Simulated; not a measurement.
Isoelectronic series with 60 electrons, all held in the configuration [Xe] 4f4 6s2, which need not be the ground one along the series. All-electron calculation, Dirac Kohn-Sham, PBE, spin-unpolarised, spherical densities, point nucleus; open shells fill j = l - 1/2 first. Program: a radial shooting solver on a logarithmic mesh with Libxc functionals. Total energies (hartree) and orbital eigenvalues (eV) (* marks an orbital that is empty in some or all of the ions):

[
 {"ion": "Nd", "E (hartree)": "-9629.9089", "4f7/2*": "-1.4393", "4f5/2": "-1.8392", "6s1/2": "-3.4970"},
 {"ion": "Eu3+", "E (hartree)": "-10849.3123", "4f7/2*": "-54.0755", "4f5/2": "-54.8668", "6s1/2": "-26.7926"},
 {"ion": "Dy6+", "E (hartree)": "-12155.0848", "4f7/2*": "-130.3154", "4f5/2": "-131.6020", "6s1/2": "-60.8426"},
 {"ion": "Tm9+", "E (hartree)": "-13548.9214", "4f7/2*": "-225.3834", "4f5/2": "-227.3060", "6s1/2": "-104.0071"},
 {"ion": "Hf12+", "E (hartree)": "-15032.9996", "4f7/2*": "-337.7616", "4f5/2": "-340.4880", "6s1/2": "-155.7651"},
 {"ion": "Re15+", "E (hartree)": "-16609.8704", "4f7/2*": "-466.6809", "4f5/2": "-470.4061", "6s1/2": "-215.9062"},
 {"ion": "Pt18+", "E (hartree)": "-18282.4614", "4f7/2*": "-611.6784", "4f5/2": "-616.6255", "6s1/2": "-284.3655"},
 {"ion": "Tl21+", "E (hartree)": "-20054.1138", "4f7/2*": "-772.4453", "4f5/2": "-778.8672", "6s1/2": "-361.1649"},
 {"ion": "Po24+", "E (hartree)": "-21928.6412", "4f7/2*": "-948.7598", "4f5/2": "-956.9405", "6s1/2": "-446.3872"},
 {"ion": "Fr27+", "E (hartree)": "-23910.4098", "4f7/2*": "-1140.453", "4f5/2": "-1150.709", "6s1/2": "-540.1644"},
 {"ion": "Th30+", "E (hartree)": "-26004.4436", "4f7/2*": "-1347.388", "4f5/2": "-1360.072", "6s1/2": "-642.6733"},
 {"ion": "Np33+", "E (hartree)": "-28216.5625", "4f7/2*": "-1569.453", "4f5/2": "-1584.951", "6s1/2": "-754.1352"},
 {"ion": "Cm36+", "E (hartree)": "-30553.5632", "4f7/2*": "-1806.544", "4f5/2": "-1825.283", "6s1/2": "-874.8191"},
 {"ion": "Es39+", "E (hartree)": "-33023.4627", "4f7/2*": "-2058.570", "4f5/2": "-2081.014", "6s1/2": "-1005.047"},
 {"ion": "No42+", "E (hartree)": "-35635.8276", "4f7/2*": "-2325.439", "4f5/2": "-2352.092", "6s1/2": "-1145.207"},
 {"ion": "Db45+", "E (hartree)": "-38402.2350", "4f7/2*": "-2607.058", "4f5/2": "-2638.467", "6s1/2": "-1295.760"},
 {"ion": "Hs48+", "E (hartree)": "-41336.9287", "4f7/2*": "-2903.326", "4f5/2": "-2940.081", "6s1/2": "-1457.271"},
 {"ion": "Rg51+", "E (hartree)": "-44457.7897", "4f7/2*": "-3214.131", "4f5/2": "-3256.863", "6s1/2": "-1630.428"},
 {"ion": "Fl54+", "E (hartree)": "-47787.8216", "4f7/2*": "-3539.337", "4f5/2": "-3588.724", "6s1/2": "-1816.098"},
 {"ion": "Ts57+", "E (hartree)": "-51357.5381", "4f7/2*": "-3878.777", "4f5/2": "-3935.539", "6s1/2": "-2015.391"}
]

4f7/2 drops below 6s1/2 between Nd and Eu3+. 4f5/2 drops below 6s1/2 between Nd and Eu3+.

Time and hardware: 20 timed runs behind this needed 0.15 to 0.19 s of wall time each (median 0.16 s), on one thread (processor not recorded).
